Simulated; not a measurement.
Ac XIII, 77 electrons, occupied as [Kr] 4d10 4f14 5s2 5p(1/2: 2, 3/2: 3) 5d10 (not the ground configuration). Method: Dirac Kohn-Sham, BLYP, spin-unpolarised, spherical densities, finite nucleus; Fermi nuclear charge, rms radius 5.6697 fm; computed with a radial shooting solver on a logarithmic mesh with Libxc functionals.

Normalised radial functions P(r) = r R(r) (large component), r in bohr:

```
   r/bohr * 4f5/2, o 4f7/2 (the largest magnitude, 1.7, reaches the edge; | marks zero, & curves that meet)
 0.000973 &
 0.001463 &
   0.0022 &
 0.003309 &
 0.004976 &
 0.007483 &
  0.01125 &
  0.01692 &
  0.02545 &
  0.03827 |&
  0.05709 |  o*
  0.08585 |         &
   0.1291 |                      o*
   0.1942 |                                          o*
    0.292 |                                                      &
   0.4391 |                                            &
   0.6603 |                     &
   0.9929 |    &
    1.493 *o
    2.245 &
```

4f5/2: eigenvalue -484.76 eV, 0 radial nodes, <r> = 0.375 bohr, 90 % of the charge inside 0.583 bohr. 4f7/2: eigenvalue -475.82 eV, 0 radial nodes, <r> = 0.380 bohr, 90 % of the charge inside 0.591 bohr.

The calculation behind this took 0.17 s (wall time) on one thread (processor not recorded).
